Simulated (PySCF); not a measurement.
**C25H40: Orbital levels and atomic charges**

System: C25H40 (flake graphane).

Cartesian coordinates (Å):
```
  1 C     3.194    2.574   -0.265
  2 C     1.951    3.308    0.221
  3 C     0.667    2.625   -0.260
  4 C     0.650    1.164    0.221
  5 C     1.905    0.431   -0.257
  6 C     3.172    1.135    0.225
  7 C    -0.638    4.819   -0.265
  8 C    -1.903    5.522    0.220
  9 C    -3.144    4.786   -0.266
 10 C    -3.109    3.344    0.224
 11 C    -1.843    2.631   -0.254
 12 C    -0.588    3.369    0.224
 13 C     0.662   -1.772   -0.259
 14 C    -0.606   -1.042    0.218
 15 C    -1.845   -1.801   -0.264
 16 C    -1.830   -3.242    0.227
 17 C    -0.581   -3.970   -0.256
 18 C     0.676   -3.235    0.223
 19 C    -1.842    1.183    0.227
 20 C    -0.607    0.424   -0.261
 21 C     1.914   -3.996   -0.263
 22 C    -0.585   -5.421    0.228
 23 C     0.651   -6.163   -0.264
 24 C     1.903   -5.444    0.221
 25 C     1.895   -1.014    0.229
 26 H     3.222    2.585   -1.357
 27 H     4.091    3.082    0.096
 28 H     1.952    3.337    1.314
 29 H     1.988    4.335   -0.143
 30 H     0.664    2.626   -1.357
 31 H     0.644    1.166    1.317
 32 H     1.904    0.433   -1.353
 33 H     3.202    1.121    1.317
 34 H     4.050    0.597   -0.139
 35 H    -0.611    4.829   -1.357
 36 H     0.228    5.373    0.098
 37 H    -1.903    5.549    1.312
 38 H    -1.911    6.554   -0.138
 39 H    -3.172    4.800   -1.358
 40 H    -4.045    5.284    0.098
 41 H    -3.138    3.332    1.316
 42 H    -3.989    2.805   -0.137
 43 H    -1.840    2.632   -1.351
 44 H    -0.583    3.372    1.321
 45 H     0.665   -1.770   -1.356
 46 H    -0.608   -1.041    1.314
 47 H    -1.875   -1.788   -1.357
 48 H    -2.752   -1.320    0.102
 49 H    -1.857   -3.255    1.320
 50 H    -2.721   -3.764   -0.131
 51 H    -0.580   -3.971   -1.352
 52 H     0.680   -3.231    1.319
 53 H    -1.869    1.162    1.320
 54 H    -2.751    0.704   -0.138
 55 H    -0.610    0.424   -1.358
 56 H     1.940   -3.978   -1.355
 57 H     2.823   -3.518    0.103
 58 H    -0.606   -5.436    1.320
 59 H    -1.489   -5.920   -0.129
 60 H     0.649   -6.193   -1.356
 61 H     0.642   -7.192    0.100
 62 H     1.927   -5.459    1.313
 63 H     2.796   -5.958   -0.139
 64 H     1.920   -1.028    1.322
 65 H     2.803   -1.496   -0.133
```

Method: PBE0/def2-SVP, gas phase, PySCF, fitting set def2-universal-JFIT up to Ne and JKFIT beyond, grid level 1.

Give the orbital energies near the gap.


```csv
orbital,eV
HOMO-4,-8.41
HOMO-3,-7.94
HOMO-2,-7.79
HOMO-1,-7.17
HOMO,-7.13
LUMO,1.38
LUMO+1,1.93
LUMO+2,2.00
LUMO+3,2.03
```

Give the partial charges of the non-hydrogen atoms.


```csv
atom,Mulliken,IAO,Hirshfeld
C1,0.03,-0.25,-0.07
C2,0.01,-0.25,-0.07
C3,-0.03,-0.10,-0.02
C4,-0.10,-0.11,-0.03
C5,-0.12,-0.10,-0.02
C6,0.04,-0.25,-0.07
C7,0.03,-0.25,-0.07
C8,-0.02,-0.25,-0.07
C9,-0.01,-0.25,-0.07
C10,0.04,-0.25,-0.07
C11,-0.16,-0.10,-0.02
C12,-0.11,-0.10,-0.02
C13,-0.06,-0.10,-0.02
C14,-0.11,-0.10,-0.02
C15,0.06,-0.25,-0.07
C16,0.07,-0.25,-0.07
C17,-0.19,-0.10,-0.02
C18,-0.08,-0.10,-0.02
C19,0.12,-0.25,-0.07
C20,-0.03,-0.10,-0.02
C21,0.01,-0.25,-0.07
C22,0.04,-0.25,-0.07
C23,-0.02,-0.25,-0.07
C24,-0.02,-0.25,-0.07
C25,0.12,-0.25,-0.07
```

The PySCF run behind this (65 atoms in its input) took 5.4 min (wall time) on 2 threads of Arm Neoverse N1, with a peak memory of 1.7 GiB. The host was shared with other jobs, which can slow a run.
